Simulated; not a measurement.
`Cc1cccc2cccnc12`, relaxed with RKS PBE0-D4/def2-TZVP in the Gaussian-basis code of the program from a PBE-D4/def2-SVP geometry. The force threshold is 0.005 eV/Å; the program also tests the step.

The species carries charge 0 and has multiplicity 1.

Start:

```xyz
20

C    -0.999   -2.444   -0.551
C    -0.608   -1.250    0.272
C    -0.822   -1.189    1.646
C    -0.448   -0.054    2.415
C     0.149    1.040    1.811
C     0.390    1.029    0.408
C     0.997    2.115   -0.283
C     1.199    2.029   -1.650
C     0.786    0.845   -2.323
N     0.217   -0.188   -1.721
C     0.010   -0.123   -0.373
H    -0.118   -2.867   -1.076
H    -1.709   -2.156   -1.352
H    -1.460   -3.232    0.074
H    -1.294   -2.046    2.152
H    -0.637   -0.052    3.500
H     0.441    1.924    2.399
H     1.300    3.011    0.283
H     1.665    2.850   -2.215
H     0.938    0.758   -3.415
```

```csv
step,energy (eV),largest force (eV/Å),largest move (Å)
1,-11997.2764,0.578,0.000
2,-11997.3943,0.198,0.037
3,-11997.4031,0.027,0.012
4,-11997.4032,0.011,0.001
5,-11997.4032,0.004,0.001
```

End:

```xyz
20

C    -0.991   -2.424   -0.544
C    -0.599   -1.234    0.266
C    -0.810   -1.175    1.620
C    -0.441   -0.052    2.384
C     0.147    1.027    1.789
C     0.385    1.016    0.398
C     0.987    2.093   -0.279
C     1.187    2.012   -1.628
C     0.780    0.843   -2.297
N     0.219   -0.180   -1.708
C     0.012   -0.118   -0.371
H    -0.125   -2.852   -1.054
H    -1.699   -2.147   -1.328
H    -1.444   -3.190    0.088
H    -1.276   -2.020    2.117
H    -0.628   -0.051    3.452
H     0.435    1.897    2.368
H     1.284    2.974    0.281
H     1.647    2.822   -2.182
H     0.931    0.759   -3.371
```

Hardware: 4 threads of an AMD EPYC 7R13 on a shared host and a share of an NVIDIA H100 80 GB. Wall time 22 s, peak host memory 1.2 GiB.
